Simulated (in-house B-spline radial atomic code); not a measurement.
Ionisation energies with and without relativity, with size and susceptibility from the Dirac run. Dirac energy differences include first-order Breit, QED and recoil terms. NIST's values go from ground level to ground level; the uncertainty of those that are theory runs from under 0.1 % in few-electron ions to several per cent in heavy many-electron ones. Computed with an all-electron radial atomic-structure program (B-spline basis): non-relativistic Hartree-Fock and Dirac-Hartree-Fock, averages of the configuration (point nuclei without relativity, finite nuclei with it).

```csv
ion,configuration,configuration after,ionisation non-relativistic (eV),ionisation Dirac Breit and QED (eV),tabulated value (eV),tabulated kind,radius at density 0.001 (bohr),diamagnetic susceptibility (10⁻⁶ cm³/mol)
Se4+,[Ar] 3d10 4s2,[Ar] 3d10 4s1,64.64,65.56,68.3,semi-empirical,2.966,-11.174
Tc4+,[Kr] 4d3,[Kr] 4d2,?,?,?,tabulated theory,?,?
Sn4+,[Kr] 4d10,[Kr] 4d9,76.45,75.52,77.03,measured,2.741,-17.831
Ce4+,[Kr] 4d10 5s2 5p6,[Kr] 4d10 5s2 5p5,65.09,65.68,65.55,semi-empirical,3.314,-27.7
Hf4+,[Xe] 4f14,[Xe] 4f13,?,?,?,semi-empirical,?,?
Bi4+,[Xe] 4f14 5d10 6s1,[Xe] 4f14 5d10,48.42,54.18,54.856,measured,3.216,-28.376
Db4+,[Rn] 5f14 6d1,[Rn] 5f14,44.95,42.75,43,tabulated theory,3.271,-35.109
```

Problem. Fill in the row of Tc4+.

Solution. ionisation non-relativistic (eV): 55.92; ionisation Dirac Breit and QED (eV): 55.30; tabulated value (eV): 57; radius at density 0.001 (bohr): 3.021; diamagnetic susceptibility (10⁻⁶ cm³/mol): -17.671.

Problem. Fill in the row of Hf4+.

Solution. ionisation non-relativistic (eV): 72.89; ionisation Dirac Breit and QED (eV): 65.52; tabulated value (eV): 68.37; radius at density 0.001 (bohr): 2.874; diamagnetic susceptibility (10⁻⁶ cm³/mol): -22.629.

Run times: 28 timed runs behind this needed 0.04 to 2.7 s of wall time each (median 0.62 s), on one thread (processor not recorded).
